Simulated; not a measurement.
Results of a calculation; reference values are marked as such.
Species: the actinium ion Ac75+. Configuration: [Ne] 3s2 3p2. Level of theory: scalar-relativistic Kohn-Sham, PBE, spin-unpolarised, spherical densities, point nucleus (a radial shooting solver on a logarithmic mesh with Libxc functionals).

Radial electron density D(r) = 4 pi r^2 rho(r):

```
   r/bohr * D(r) (the largest magnitude, 150, reaches the edge; | marks zero)
  0.00165 |            *
 0.001831 |              *
 0.002031 |                *
 0.002272 |                  *
 0.002521 |                    *
 0.002797 |                       *
 0.003129 |                         *
 0.003472 |                            *
 0.003883 |                               *
 0.004309 |                                  *
 0.004781 |                                    *
 0.005348 |                                       *
 0.005934 |                                         *
 0.006584 |                                           *
 0.007364 |                                            *
 0.008171 |                                             *
 0.009067 |                                             *
  0.01014 |                                             *
  0.01125 |                                            *
  0.01259 |                                          *
  0.01397 |                                         *
   0.0155 |                                       *
  0.01733 |                                      *
  0.01923 |                                     *
  0.02134 |                                     *
  0.02387 |                                       *
  0.02649 |                                          *
  0.02963 |                                             *
  0.03287 |                                                 *
  0.03648 |                                                    *
   0.0408 |                                                      *
  0.04527 |                                                      *
  0.05023 |                                                   *
  0.05618 |                                              *
  0.06234 |                                       *
  0.06917 |                                *
  0.07737 |                         *
  0.08585 |                   *
  0.09603 |                *
   0.1066 |               *
   0.1182 |              *
   0.1322 |              *
   0.1467 |            *
   0.1628 |          *
   0.1821 |       *
   0.2021 |    *
   0.2242 |  *
   0.2508 |*
   0.2783 |*
   0.3113 *
   0.3454 *
   0.3832 *
   0.4286 *
   0.4756 *
```

D(r) has 2 maxima, at r = 0.00892, 0.0425 bohr, and minima at 0.0194 bohr, inside which lie 1.93 electrons.

Time and hardware: the calculation behind this took 0.07 s (wall time) on one thread (processor not recorded).
